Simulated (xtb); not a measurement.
C2H5S, charge -1, singlet, at a GFN2-xTB geometry, atoms displaced at random by about 0.1 Å a coordinate.

Input for xtb:
```
$ xtb mol.xyz --gfn 2 --chrg -1 --opt --json

# file mol.xyz
8

C      0.03011179     1.67484331    -0.53792983
S     -0.02655825     0.17594223     0.35285757
C      0.00304900    -1.60867410    -0.41547517
H      0.80730481     1.76641074    -1.07502982
H     -0.90339373     1.77484707    -0.92830666
H      0.05520450    -2.28658420     0.48775408
H     -0.77334141    -1.47788144    -1.11275793
H      0.95789651    -1.66854374    -0.98919935
```

Estimate the total energy at the end of the optimisation that GFN2-xTB (xtb) returns for this input.

-10.1878 Eh

Give the HOMO-LUMO gap at the level GFN2-xTB.

3.45 eV
